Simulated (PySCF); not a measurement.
A calculated (BHandHLYP, PySCF 2.14, ANO-RCC-VTZP, the spin-free X2C one-electron Hamiltonian (Gaussian nucleus)) atom or ion has these occupied shells.

```
shell  electrons  orbital energy (eV)  rms radius, mean of both spins (bohr)
 1s α          1            -106952.6                                 0.0161
 1s β          1            -106952.6                                 0.0161
 2s α          1             -19830.9                                 0.0650
 2s β          1             -19830.9                                 0.0650
 2p α          3             -16779.4                                 0.0608
 2p β          3             -16779.4                                 0.0608
 3s α          1              -4988.8                                  0.166
 3s β          1              -4988.8                                  0.166
 3p α          3              -4123.8                                  0.170
 3p β          3              -4123.8                                  0.170
 3d α          5              -3279.1                                  0.156
 3d β          5              -3279.1                                  0.156
 4s α          1              -1263.5                                  0.359
 4s β          1              -1263.5                                  0.359
 4p α          3              -976.48                                  0.384
 4p β          3              -976.47                                  0.384
 4d α          5              -657.13                                  0.404
 4d β          5              -657.13                                  0.404
 4f α          7              -319.43                                  0.410
 4f β          7              -319.43                                  0.410
 5s α          1              -279.95                                  0.759
 5s β          1              -279.93                                  0.759
 5p α          3              -191.36                                  0.851
 5p β          3              -191.34                                  0.851
 5d α          5              -88.903                                   1.03
 5d β          5              -88.887                                   1.03
 6s α          1              -47.901                                   1.70
 6s β          1              -47.835                                   1.70
 6p α          3              -25.414                                   2.07
 6p β          3              -25.376                                   2.07
 7s α          1               -6.147                                   4.45
 7s β          1               -5.808                                   4.45
 7p α          1               -2.911                                   6.05
```

Task: Name the element and its charge.

Result: Ac (actinium, neutral), in [Rn] 7s2 7p1, 2P determinant (an excited configuration).
